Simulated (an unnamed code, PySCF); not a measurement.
Gas-phase reaction 2 R1 → P1 + P2, each structure at its B3LYP-D3(BJ)/def2-TZVP stationary point, reached from a drawn start (curvature not checked).
P1, I4Ti (SMILES [I][Ti]([I])([I])[I]) (charge 0, multiplicity 1):
```tsv
atom	x (Å)	y (Å)	z (Å)
Ti	0.0001	-0.0001	0.0001
I	1.4756	1.4569	1.4749
I	1.4628	-1.4748	-1.4699
I	-1.4574	1.4819	-1.4676
I	-1.4811	-1.4639	1.4626
```
R1, I3Ti (SMILES [I][Ti]([I])[I]) (charge 0, multiplicity 2):
```xyz
4

Ti     0.000     0.000    -0.001
I      2.565    -0.010    -0.009
I     -1.274     2.226    -0.002
I     -1.291    -2.216     0.011
```
P2, I2Ti (SMILES [I][Ti][I]) (charge 0, multiplicity 3, Z-matrix in Å and degrees):
```
Ti
I 1 2.6140
I 1 2.6140 2 179.84
```

P less R. No zero-point or thermal terms; singlets are restricted closed shells; open shells are unrestricted; no spin–orbit coupling. The spin states of the d-block species are the ones drawn and need not be the lowest.

The values were computed with the unnamed code (Gaussian basis) for Hartree–Fock, density functionals and correlated methods; PySCF for the D3/D4 terms. All values are computed, each at the level named. Elements past Kr take the def2 small-core potentials, without spin–orbit coupling.

Q: One of these levels gives 11.37 kcal/mol for the reaction energy. Which one is it?
A. HF/def2-TZVPP
B. B3LYP-D4/def2-TZVPP
C. wB97M-V/def2-TZVPP
D. PBE-D4/def2-TZVPP

A: B, B3LYP-D4/def2-TZVPP. The others give 33.42 (HF/def2-TZVPP), 8.50 (PBE-D4/def2-TZVPP), 13.77 (wB97M-V/def2-TZVPP)

The unnamed code is a quantum-chemistry and plane-wave program.
